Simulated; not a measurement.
A nudged elastic band was laid between two geometries of Cl2FHSi + H2 (7 atoms, charge 0, multiplicity 1).

All numbers below come from RKS PBE0-D4/def2-SVP.

```yaml
movable_images: 7
climbing_image: yes
spring: 5.0 eV/Å²
optimiser: quadratic models (default)
start_path: through a guess of the saddle point
force_threshold: 0.05 eV/Å
iteration_limit: 60
end_points: relaxed
```

Image 0:

```xyz
7
Properties=species:S:1:pos:R:3
Si -0.865 0.413 -0.571
F 0.616 1.014 -0.370
Cl -0.692 -1.407 -1.466
Cl -1.718 0.213 1.268
H -1.645 1.339 -1.412
H 2.046 -0.490 1.060
H 2.257 -1.081 1.491
```

Image 8:

```xyz
7
Properties=species:S:1:pos:R:3
Si -0.666 0.067 0.385
F 2.026 0.579 -0.643
Cl -0.157 -1.470 -0.931
Cl -2.554 -0.333 1.095
H -0.708 1.334 -0.374
H 1.780 -0.216 -1.055
H 0.279 0.037 1.521
```

(1) What changes between the two ends?

(2) Give the energies along the band, and the barrier.

(3) What is the geometry of the highest image?

## Answers

(1) Bonds broken: Si1–F2, H6–H7. Bonds formed: Si1–H7, F2–H6. Cl2FHSi + H2 becomes Cl2H2Si + FH.

(2) It converged. The highest image is number 4 of 0 to 8, 52.8 kcal/mol above the first end and 31.2 kcal/mol above the last; the last end lies 21.6 kcal/mol above the first. Neighbouring images differ by up to 1.2 eV, so the band resolves the path poorly. A vibrational analysis at the climbing image gives one clearly imaginary mode, 1052i cm⁻¹: a first-order saddle point. The orbitals stay closed-shell, which can raise the energy where a bond breaks towards radicals; this wasn't checked here.

```json
{"image": "0", "path coordinate (Å)": "0.00", "energy (kcal/mol)": "0.0", "Si1–F2 (Å)": "1.61", "H6–H7 (Å)": "0.76", "Si1–H7 (Å)": "4.03"}
{"image": "1", "path coordinate (Å)": "0.79", "energy (kcal/mol)": "0.3", "Si1–F2 (Å)": "1.61", "H6–H7 (Å)": "0.76", "Si1–H7 (Å)": "3.45"}
{"image": "2", "path coordinate (Å)": "1.57", "energy (kcal/mol)": "5.7", "Si1–F2 (Å)": "1.61", "H6–H7 (Å)": "0.76", "Si1–H7 (Å)": "2.84"}
{"image": "3", "path coordinate (Å)": "2.36", "energy (kcal/mol)": "24.4", "Si1–F2 (Å)": "1.65", "H6–H7 (Å)": "0.77", "Si1–H7 (Å)": "2.23"}
{"image": "4", "path coordinate (Å)": "3.14", "energy (kcal/mol)": "52.8", "Si1–F2 (Å)": "1.90", "H6–H7 (Å)": "0.99", "Si1–H7 (Å)": "1.68"}
{"image": "5", "path coordinate (Å)": "3.87", "energy (kcal/mol)": "30.9", "Si1–F2 (Å)": "2.47", "H6–H7 (Å)": "1.47", "Si1–H7 (Å)": "1.51"}
{"image": "6", "path coordinate (Å)": "4.59", "energy (kcal/mol)": "25.0", "Si1–F2 (Å)": "2.85", "H6–H7 (Å)": "2.11", "Si1–H7 (Å)": "1.49"}
{"image": "7", "path coordinate (Å)": "5.32", "energy (kcal/mol)": "23.3", "Si1–F2 (Å)": "2.89", "H6–H7 (Å)": "2.60", "Si1–H7 (Å)": "1.48"}
{"image": "8", "path coordinate (Å)": "6.05", "energy (kcal/mol)": "21.6", "Si1–F2 (Å)": "2.93", "H6–H7 (Å)": "2.99", "Si1–H7 (Å)": "1.48"}
```

(3) 
```xyz
7
Properties=species:S:1:pos:R:3:forces:R:3
Si -0.363 0.081 -0.118 -0.01 -0.01 0.01
F 1.363 0.592 -0.713 0.02 0.01 -0.03
Cl -0.513 -1.539 -1.355 0.00 0.00 0.00
Cl -1.753 -0.259 1.406 0.00 0.00 0.00
H -0.869 1.361 -0.643 0.00 0.01 0.00
H 1.361 0.070 0.363 -0.02 -0.01 0.02
H 0.775 -0.306 1.060 0.00 0.01 0.00
```

Time of the run: 66 s on 2 threads of AMD EPYC 9R45 96-Core Processor (Zen 5), on a shared host, peak memory 0.19 GiB.
